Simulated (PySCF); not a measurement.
Finite-field polarisability of Ir²⁺ (iridium, charge +2)

[Xe] 4f14 5d7, high-spin 4F determinant. All numbers are calculated (PySCF 2.14, scalar relativity through the core potential, in aug-cc-pVDZ-PP with ECP60MDF (5s5p4d2f, 54 functions)). Frozen: 5s2 5p6. Energy changes in a uniform field (μhartree):

```json
{"axis": "x", "F (au)": "0.0047", "HF": "-101.531", "MP2": "-104.847", "CCSD": "-105.940", "CCSD(T)": "-106.750"}
{"axis": "x", "F (au)": "0.0094", "HF": "-406.219", "MP2": "-419.499", "CCSD": "-423.870", "CCSD(T)": "-427.111"}
{"axis": "y", "F (au)": "0.0047", "HF": "-101.531", "MP2": "-104.847", "CCSD": "-105.940", "CCSD(T)": "-106.750"}
{"axis": "y", "F (au)": "0.0094", "HF": "-406.219", "MP2": "-419.499", "CCSD": "-423.870", "CCSD(T)": "-427.111"}
{"axis": "z", "F (au)": "0.0047", "HF": "-101.536", "MP2": "-104.853", "CCSD": "-105.948", "CCSD(T)": "-106.758"}
{"axis": "z", "F (au)": "0.0094", "HF": "-406.297", "MP2": "-419.601", "CCSD": "-423.985", "CCSD(T)": "-427.232"}
```

Problem. Derive α along x at CCSD(T) from the two fields.

Solution. With ΔE = −αF²/2 − γF⁴/24, α = −(16 ΔE(F) − ΔE(2F))/(6F²) = 9.664 bohr³.

Problem. And the mean polarisability at each level?

Solution. HF 9.192, MP2 9.492, CCSD 9.591, CCSD(T) 9.664 bohr³.

Spin-orbit coupling, absent here, splits the open shell strongly.

A double-zeta set is small for polarisabilities.
